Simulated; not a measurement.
Species: [W(CH3)6] (charge 0, multiplicity 1).

Q: Give a relaxed geometry from r2SCAN-D4/def2-SVP run with an electronic-structure code.

A: the end point of this relaxation.
Z-matrix (Å, degrees):
```
W
C 1 2.1307
H 2 1.0997 1 118.07
H 2 1.1042 3 108.57 1 -126.23
H 2 1.1087 3 108.53 4 -116.76
C 1 2.1307 2 95.49 3 78.72
H 6 1.0999 1 117.99 2 174.43
H 6 1.1042 7 108.55 1 -126.34
H 6 1.1086 7 108.51 8 -116.77
C 1 2.1309 2 95.43 3 174.68
H 10 1.0997 1 118.07 2 78.64
H 10 1.1042 11 108.57 1 -126.23
H 10 1.1086 11 108.53 12 -116.76
C 1 2.1935 2 128.63 3 -108.57
H 14 1.0976 1 117.24 2 102.13
H 14 1.1038 15 108.97 1 -125.82
H 14 1.1069 15 108.45 16 -116.97
C 1 2.1938 2 76.27 3 -49.82
H 18 1.0976 1 117.22 2 -171.96
H 18 1.1037 19 108.98 15 -100.42
H 18 1.1068 19 108.45 20 -116.98
C 1 2.1940 2 135.40 3 2.71
H 22 1.0975 1 117.23 2 -88.15
H 22 1.1038 23 108.97 19 -100.34
H 22 1.1068 23 108.46 24 -116.97
```
